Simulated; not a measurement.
Reactions of `Cc1ccc(C)[nH]1`.

Isolated molecules relaxed with PBE0-D4/def2-TZVP; ΔE leaves out vibrations. CCSD(T)/CBS adds triple-zeta CCSD(T) − MP2 to the extrapolated MP2 energy (def2 sets, frozen cores). This one scheme is used for every species, atoms too. DFT in def2-TZVPP. B3LYP here is the variant with VWN-RPA as its local correlation; programs differ in this. Open shells (•) are unrestricted, without spin–orbit coupling. Spin–orbit coupling would lower the free atoms: a little for C. One conformer a species, not always the lowest.

```csv
reaction,r2SCAN-D4 (eV),B3LYP-D4 (eV),CCSD(T)/CBS(def2) (eV)
`Cc1ccc(C)[nH]1` → `N#CC1CCCC1`,0.46,0.39,0.13
`Cc1ccc(C)[nH]1` + `N=C[SiH3]` → `C/N=C\[SiH3]` + `Cc1ccc[nH]1`,0.28,0.29,0.33
`Cc1ccc(C)[nH]1` + `[OH][AlH][CH2]F` → `C[O][AlH][CH2]F` + `Cc1ccc[nH]1`,0.73,0.68,0.76
`Cc1ccc(C)[nH]1` + `[SiH3]BN[SiH3]` → `CN([SiH3])B[SiH3]` + `Cc1ccc[nH]1`,0.49,0.47,0.46
`Cc1ccc(C)[nH]1` → `[CH2]` (triplet) + `Cc1ccc[nH]1`,4.42,4.58,4.64
`Cc1ccc(C)[nH]1` + `OBF` → `COBF` + `Cc1ccc[nH]1`,0.68,0.65,0.70
`Cc1ccc(C)[nH]1` + H₂ → `Cc1ccc[nH]1` + CH₄,-0.57,-0.59,-0.58
`Cc1ccc(C)[nH]1` → 6 C• + 9 H• + N•,72.66,72.53,72.13
```

Largest T1 diagnostic: 0.014, for `[SiH3]BN[SiH3]`.

Wall times of runs on species here: PBE0-D4/def2-TZVP vibrational analysis (11 runs), 0.15 s to 4.1 min each. They ran on 2 to 4 threads of various AMD EPYC, Arm Neoverse and Intel Xeon processors (where recorded), plus one NVIDIA H100 GPU for 2 of the runs. Some shared hosts and GPUs; development build.
